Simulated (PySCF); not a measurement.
Species: C₆H₇N₂ (doublet state).
Cartesian coordinates in Å at the GFN2-xTB level; atoms count from 1:
```
atom  x, y, z in Å
C1    -1.118   -1.036    0.727
C2    -1.020   -0.051   -0.204
C3    -2.173    0.855   -0.520
N4     0.038    0.086   -1.016
C5     1.294   -0.100   -0.717
C6     1.866    0.046    0.536
C7     3.235   -0.038    0.732
N8     4.371   -0.139    0.903
H9    -2.030   -1.202    1.272
H10   -0.317   -1.739    0.884
H11   -2.406    0.790   -1.581
H12   -1.900    1.887   -0.305
H13   -3.051    0.590    0.061
H14    1.949   -0.250   -1.570
H15    1.255    0.309    1.389
```

The hyperfine couplings belong to this conformer and change with its torsions.

Identity: `[CH](C#N)/C=N\C(=C)C` [radical].

Computed, not measured: PySCF, UKS B3LYP, pcH-1 on C H N, non-relativistic, mean-field spin-orbit, GIAO. The structure is a single GFN2-xTB conformer in the gas phase; no vibrational or solvent corrections. A GFN2-xTB geometry isn't a minimum of the functional, and hyperfine couplings can be far from their values at a DFT geometry. The frame is twisted about the C2–N4 bond at this geometry (dihedral C1–C2–N4–C5 = -38°); couplings at other torsion angles weren't computed. The SCF solution wasn't tested for stability. ⟨S²⟩ is 0.790 where a pure state has 0.75.

Task: Where do the isotropic ENDOR lines of N4, N8, H9, H14, H10 and H11/H12/H13 fall at 346.2 mT, to first order?

Result: ν± = |νn ± a/2|, one line for each electron-spin manifold; νn = |g_N| × 7.62259 MHz/T × B.

```csv
nuclei,isotope,g_N,νn (MHz),a_iso (MHz),lower line (MHz),upper line (MHz)
N4,14N,0.4038,1.07,14.78,6.32,8.45
N8,14N,0.4038,1.07,4.84,1.35,3.48
H9,1H,5.5857,14.74,-25.56,1.96,27.52
H14,1H,5.5857,14.74,24.78,2.35,27.13
H10,1H,5.5857,14.74,-23.93,2.77,26.71
H11/H12/H13,1H,5.5857,14.74,-6.81,11.33,18.15
```

Task: Which pairs are centred on the nuclear Larmor frequency, and which on half the coupling?

Result: Centred on νn, since |a| < 2νn: H9, H14, H10 and H11/H12/H13. Centred on |a|/2 and split by 2νn: N4 and N8.

Task: At what field would the lower line of H10 fall to zero frequency?

Result: Where νn = |a|/2, that is B = 11.97 MHz/(5.5857 × 7.62259 MHz/T) = 281 mT, as far as first order holds there.

Couplings of abundant isotopes left out: H15 (-29.7 MHz).

Means are taken over nuclei equivalent by connectivity, which assumes that they swap fast. The three 1H nuclei of mean -6.8 MHz run from -11.3 to -0.6 MHz in the frozen geometry.

The PySCF run behind this (15 atoms in its input) took 56 s on one thread of Arm Neoverse V2, with a peak memory of 0.98 GiB. The host was shared with other jobs, which can slow a run.
